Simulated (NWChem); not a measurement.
# C2H4BNO2; SMILES NB1OC=CO1

```xyz
10

N      0.0000     0.0000    -2.0777
B      0.0000     0.0000    -0.6787
O      0.0000    -1.1396     0.1178
C      0.0000    -0.6699     1.4041
C      0.0000     0.6699     1.4041
O      0.0000     1.1396     0.1178
H      0.0000     0.8523    -2.6171
H      0.0000    -0.8523    -2.6171
H      0.0000    -1.3903     2.2189
H      0.0000     1.3903     2.2189
```
Atoms are numbered in this order, from 1.

All runs: NWChem. Structure relaxed at the PBE0/def2-SVP level. Total energies of different functionals are on different scales.

| level | energy (Ha) | highest occupied level (eV) | orbital gap (eV) | dipole (D) |
|---|---|---|---|---|
| PBE/def2-TZVP | -308.5443 | [?] | [?] | 0.70 |
| B3LYP/def2-TZVP | -308.9109 | -5.99 | 6.56 | 0.55 |
| CAM-B3LYP/def2-TZVP | -308.7799 | -7.55 | 9.21 | 0.47 |
| PW6B95/def2-TZVP | -309.2784 | -6.30 | 7.15 | 0.53 |
| LDA (Slater exchange, VWN5)/def2-TZVP | -306.4249 | -5.21 | 4.91 | 0.67 |

Task: Complete the blanks.

Result: 
- PBE/def2-TZVP, highest occupied level (eV): -4.99
- PBE/def2-TZVP, orbital gap (eV): 4.96
